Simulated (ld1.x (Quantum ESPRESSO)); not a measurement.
## Building the RRKJ potential for Pd (LDA (PZ), fully relativistic).

* Element: Pd (Z = 46)
* Generator: ld1.x (Quantum ESPRESSO) 7.5
* Type: norm-conserving RRKJ (Kleinman–Bylander form)
* Functional: LDA (PZ)
* Relativity: fully relativistic
* Frozen core: [Kr]
* Valence charge: 10
* Reference configuration: 4d10 5s0 5p0
* Partial waves: 5s (bound, empty): rc 2.00 bohr; 5p (bound, empty): rc 3.30 bohr; 4d (bound): rc 1.90 bohr
* Local potential: the d channel
* Core correction: Bessel-smoothed model core, default radius (core density twice the valence density)

Open shells are filled in proportion to 2j + 1 (rel_dist='average').

All-electron outer shells of the reference configuration (LDA (PZ), scalar-relativistic, ld1.x):

```
shell  level (eV)  outermost node (bohr)  outermost maximum (bohr)
   4s      -85.44                   0.45                      0.85
   4p      -51.36                   0.46                      0.91
   4d       -4.31                   0.45                      1.10
   5s       -3.62                   1.15                      2.64
   5p       -0.36                   1.31                      4.09
```

**Question.** Does this generation succeed?

**Answer.** No. ld1.x (Quantum ESPRESSO) 7.5 stopped with "compute_chi: n is too large": the Bessel-function wave could not be built (negative determinant in compute_phi), and the routine for χ then failed on it.

The calculation behind this lasted 0.13 s of wall time on one thread (processor not recorded).
